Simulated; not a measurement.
Effect of the nuclear size on neutral curium, [Rn] 5f7 6d1 7s2. Method: Dirac Kohn-Sham, PBE, spin-unpolarised, spherical densities, finite nucleus; open shells fill j = l - 1/2 first; Fermi nuclear charge, rms radius 5.8153 fm; computed with a radial shooting solver on a logarithmic mesh with Libxc functionals. The rms radius is varied about that value; shifts are against it.

rms radius (fm),total energy shift (eV),density at nucleus (e/bohr^3),1s1/2 shift (meV),2s1/2 shift (meV),6s1/2 shift (meV),6p1/2 shift (meV),7s1/2 shift (meV),6d3/2 shift (meV),7p1/2 (empty) shift (meV)
5.1582,-114,9.347e+06,-43600,-7680,-24.7,0.461,-1.54,1.59,0.676
5.3443,-82.4,9.142e+06,-31500,-5540,-17.8,0.331,-1.11,1.15,0.488
5.8153,0,8.671e+06,0.000,0.000,0.000,0.000,0.000,0.000,0.000
6.3387,94.5,8.215e+06,36100,6360,20.4,-0.373,1.27,-1.32,-0.559
6.4724,119,8.108e+06,45500,8010,25.8,-0.469,1.61,-1.66,-0.705

Slopes of the eigenvalues against <r^2> in GHz/fm^2, as finite differences over the two radii next to the reference (eigenvalue slopes, not the field-shift constants of lines): 1s1/2 1410000, 2s1/2 248000, 6s1/2 797, 6p1/2 -14.7, 7s1/2 49.6, 6d3/2 -51.4, 7p1/2 (empty) -21.8.

Timing: 5 timed runs behind this took 0.21 to 0.22 s of wall time each (median 0.22 s), on one thread of Arm Neoverse V2. The hosts were shared with other jobs, which can slow a run.
